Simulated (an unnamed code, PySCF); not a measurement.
Stretching the Al1–H2 bond in AlF2H (SMILES [F][AlH][F]) (multiplicity 1 held, fragments rigid). Energies count from the point at 1.553 Å.
Geometry at that point (charge 0, multiplicity 1):
| atom | x (Å) | y (Å) | z (Å) |
|---|---|---|---|
| Al | -0.2974 | -0.2000 | -0.2345 |
| H | -1.3759 | -0.9255 | -1.0852 |
| F | -0.2200 | 1.4416 | -0.1846 |
| F | 0.8024 | -1.0499 | 0.6440 |

```csv
level,energy at R = 4.971 Å (kJ/mol),cost
R-HF/3-21G,742.3,-
R-HF/6-31G*,727.4,-
U-HF/6-31G*,291.8,-
R-HF/cc-pV(T+d)Z,699.7,-
U-HF/cc-pV(T+d)Z,287.5,-
R-PBE/cc-pV(T+d)Z,473.7,×1
U-PBE/cc-pV(T+d)Z,347.2,-
R-r2SCAN/cc-pV(T+d)Z,516.3,×2
U-r2SCAN/cc-pV(T+d)Z,354.3,-
U-B3LYP/6-31G*,369.5,-
R-B3LYP/cc-pV(T+d)Z,525.3,×1
U-B3LYP/cc-pV(T+d)Z,367.0,-
R-wB97X-V/cc-pV(T+d)Z,643.6,×2
U-wB97X-V/cc-pV(T+d)Z,376.1,-
R-MP2/6-31G*,464.5,-
R-MP2/cc-pV(T+d)Z,493.5,-
U-MP2/cc-pV(T+d)Z,355.0,-
R-SCS-MP2/cc-pV(T+d)Z,458.3,-
U-SCS-MP2/cc-pV(T+d)Z,370.2,-
R-CCSD/cc-pV(T+d)Z,400.3,-
U-CCSD/cc-pV(T+d)Z,371.9,-
R-CCSD(T)/cc-pV(T+d)Z,348.5,×7
U-CCSD(T)/cc-pV(T+d)Z,371.3,-
"CASSCF(2,2)/cc-pV(T+d)Z",325.2,-
"SC-NEVPT2 on CASSCF(2,2)/cc-pV(T+d)Z",349.6,-
"FIC-NEVPT4(SD) on CASSCF(2,2)/cc-pV(T+d)Z",368.5,-
"FIC-MRCISD on CASSCF(2,2)/cc-pV(T+d)Z",361.0,-
"FIC-MRCISD+Q on CASSCF(2,2)/cc-pV(T+d)Z",370.5,-
```

The rows run from 287.5 (U-HF/cc-pV(T+d)Z) to 742.3 kJ/mol (R-HF/3-21G). In cc-pV(T+d)Z the value moves U-HF 287.5, U-MP2 355.0, U-CCSD 371.9, U-CCSD(T) 371.3, a shift of 83.8 from U-HF to U-CCSD(T). The 4 U-functionals in cc-pV(T+d)Z without D3 or D4 span 29.0, from U-PBE to U-wB97X-V. At this distance R-CCSD (400.3) ends too high and R-CCSD(T) (348.5) too low, beside 371.3 from U-CCSD(T) and 370.5 from FIC-MRCISD+Q: this is a failure of coupled cluster on a closed-shell reference for a broken bond, and neither value is the bond's true energy.

R- and RO- levels are restricted; in cc, def2 and unpolarised 6-31G sets they are followed outwards from rest. Unrestricted levels (U-) break spin symmetry where that is lower. Active spaces are followed from a long bond inwards. Curves can end on different states.

Cores are frozen in the correlated methods. Rows in 3-21G, 6-31G* carry no dispersion term and start afresh at each structure (6-31G* with six Cartesian d functions). MP2/6-31G* freezes PySCF's default core.

Doubts at one or more of the structures used: a restricted determinant that unrestricted orbitals would lower (R-HF/3-21G, R-HF/6-31G*, R-HF/cc-pV(T+d)Z, R-PBE/cc-pV(T+d)Z, R-r2SCAN/cc-pV(T+d)Z, R-B3LYP/cc-pV(T+d)Z, R-wB97X-V/cc-pV(T+d)Z, R-MP2/6-31G*, R-MP2/cc-pV(T+d)Z, R-SCS-MP2/cc-pV(T+d)Z, R-CCSD/cc-pV(T+d)Z, R-CCSD(T)/cc-pV(T+d)Z); a spin-contaminated determinant (U-HF/6-31G*, U-HF/cc-pV(T+d)Z, U-PBE/cc-pV(T+d)Z, U-r2SCAN/cc-pV(T+d)Z, U-B3LYP/6-31G*, U-B3LYP/cc-pV(T+d)Z, U-wB97X-V/cc-pV(T+d)Z, U-MP2/cc-pV(T+d)Z, U-SCS-MP2/cc-pV(T+d)Z, U-CCSD/cc-pV(T+d)Z, U-CCSD(T)/cc-pV(T+d)Z); other coupled-cluster roots lie near (R-CCSD/cc-pV(T+d)Z, R-CCSD(T)/cc-pV(T+d)Z); T1 above 0.05 (R-CCSD/cc-pV(T+d)Z, R-CCSD(T)/cc-pV(T+d)Z).

The values were computed with the unnamed code; PySCF for 3-21G rows, 6-31G* rows. Each number belongs to the level named beside it.

Costs are rough ratios of core time to R-PBE/cc-pV(T+d)Z (about 2.3 s over the structures, on one shared machine); a dash marks a level with no comparable run of its own.
